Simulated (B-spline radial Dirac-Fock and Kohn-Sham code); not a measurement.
Z = 103 (lawrencium), transition energy 100 keV. Calculated with a B-spline atomic structure program, using a Dirac-Hartree-Slater potential of the neutral atom with a Latter tail (no hole, which puts coefficients of high multipoles low close above an edge), finite nucleus with surface currents. The K shell is not open to conversion at this energy. Subshells that would emit electrons below 1 keV are left out.

**Question.** A pure transition shows α(L) = 6480, L1/L2 = 0.0431 and L1/L3 = 0.0988. What is its multipolarity?
A. M3
B. E3
C. E2
D. E1
E. M2
F. M4
G. E4
H. M1

**Answer.** G. For comparison, α(L), L1/L2, L1/L3 are E1 0.128, 1.12, 1.49; E2 25.2, 0.0654, 0.118; E3 546, 0.0511, 0.113; M1 11.0, 6.57, 298; M2 152, 9.14, 3.60; M3 2530, 8.03, 0.470; M4 36300, 6.82, 0.165.
